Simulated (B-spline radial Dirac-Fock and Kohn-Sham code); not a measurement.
## Ac 7s: cross section and angular parameters

System: the free actinium atom, configuration [Rn] 6d1 7s2; threshold 5.18 eV (orbital energy of the model). The computed values come from a radial B-spline solver: Dirac-Hartree-Slater photoionisation with a Latter tail; cross sections with all multipoles, angular parameters from the dipole term and its interference with E2.

```
hν (eV)   σ (kb)       β       γ
   59.9     15.8  -0.116  -0.092
     60     15.8  -0.113  -0.092
   85.3     10.5   0.401  -0.040
   98.2     8.98   0.572  -0.010
    117     7.33   0.759   0.033
    150     5.49   0.977   0.100
    319     2.13   1.400   0.321
    355     1.84   1.441   0.352
    405     1.54   1.485   0.388
    523     1.08   1.558   0.452
    582    0.922   1.583   0.474
    659    0.768   1.611   0.497
    668    0.753   1.614   0.500
    684    0.728   1.619   0.503
    800    0.577   1.649   0.527
   1150    0.332   1.708   0.556
 1253.6    0.291   1.720   0.557
   1430    0.236   1.737   0.551
 1486.9    0.222   1.741   0.548
   2000    0.138   1.773   0.505
   2430    0.101   1.792   0.458
   2710   0.0844   1.801   0.425
   2720   0.0839   1.802   0.424
   3520        ?       ?       ?
   4090   0.0421   1.831   0.255
 5414.7   0.0258   1.847   0.114
   5980   0.0216   1.852   0.063
   6340   0.0195   1.855   0.034
   7140   0.0157   1.861  -0.024
  15000  0.00385   1.884  -0.184
```

Q: Give the values at 3520 eV.

A: σ = 0.0544 kb, β = 1.821, γ = 0.324. For an s subshell δ is negligible.
